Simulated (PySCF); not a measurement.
A PySCF script (with the pyscf-properties extension) for the NMR shieldings of SMILES C=[C]1[GeH2][CH2][C@H]1C1(Cl)CC1, C$_{7}$H$_{11}$ClGe, on a GFN2-xTB geometry:

```python
import basis_set_exchange as bse
import numpy as np
from pyscf import gto, dft
from pyscf.prop import nmr

atoms = """
C    -1.466885    0.984168   -1.734379
C    -1.290642    0.241038   -0.660003
Ge   -2.161465   -1.234325    0.305741
C    -0.868577   -0.390703    1.571627
C    -0.234518    0.416158    0.416983
C     1.058028   -0.209007   -0.035379
Cl    0.788362   -1.875431   -0.537345
C     2.363733    0.092382    0.628169
C     2.102347    0.560495   -0.777059
H    -2.254340    0.776049   -2.440190
H    -0.832333    1.829640   -1.962125
H    -3.632368   -1.037004    0.621968
H    -2.007549   -2.664321   -0.135259
H    -0.149986   -0.996351    2.118638
H    -1.362950    0.270070    2.282328
H    -0.039373    1.462819    0.668012
H     2.368363    0.822223    1.424236
H     3.062139   -0.717463    0.770634
H     1.928652    1.612591   -0.947208
H     2.624211    0.067651   -1.582423
"""
names = dict.fromkeys(["C", "Ge", "Cl", "H"], "pcSseg-1")
basis = {el: gto.basis.parse(bse.get_basis(n, elements=[el], fmt="nwchem")) for el, n in names.items()}
mol = gto.M(atom=atoms, basis=basis, charge=0, verbose=0)
mf = dft.RKS(mol, xc="PBE0")
mf.grids.level = 2
mf.grids.alignment = dft.numint.BLKSIZE   # the property module wants whole blocks of grid points
mf.conv_tol = 1e-9
mf.kernel()

calc = nmr.RKS(mf)   # GIAO
C = mf.mo_coeff
Co = C[:, mf.mo_occ > 0]
resp = mf.gen_response(singlet=True, hermi=2)
def vind(x):   # induced exchange potential for any number of trial vectors
    d = np.einsum("pi,xij,qj->xpq", C, 2 * x.reshape(-1, C.shape[1], Co.shape[1]), Co, optimize=True)
    return np.einsum("xpq,pi,qj->xij", resp(d - d.transpose(0, 2, 1)), C, Co, optimize=True).ravel()
mo1, _ = nmr.rhf.solve_mo1(calc, with_cphf=vind)
sigma = calc.kernel(mo1)
for i, s in enumerate(sigma):   # ppm
    print("%2d %-2s %9.2f" % (i, mol.atom_pure_symbol(i), np.trace(s) / 3))
```

Question: What are the results?

Answer: 
```
 0 C      56.63
 1 C      17.06
 2 Ge   1448.04
 3 C     166.15
 4 C     128.02
 5 C     130.27
 6 Cl    803.65
 7 C     169.41
 8 C     168.63
 9 H      26.03
10 H      25.57
11 H      26.69
12 H      26.33
13 H      30.08
14 H      29.67
15 H      29.40
16 H      30.97
17 H      30.71
18 H      30.80
19 H      30.69
```

These numbers come from an equivalent density-fitted implementation of the same equations, which agrees with the script to about 0.01 ppm for H and up to a few tenths of a ppm for heavy atoms, so last digits may differ.

Relativistic effects, spin–orbit coupling among them, are left out; they matter for Ge and for the light atoms bonded to it.

Size and cost of the density-fitted run: 239 basis functions, 110 s wall time on 1 thread of an Arm Neoverse N1, shared host; peak memory 1 GiB.
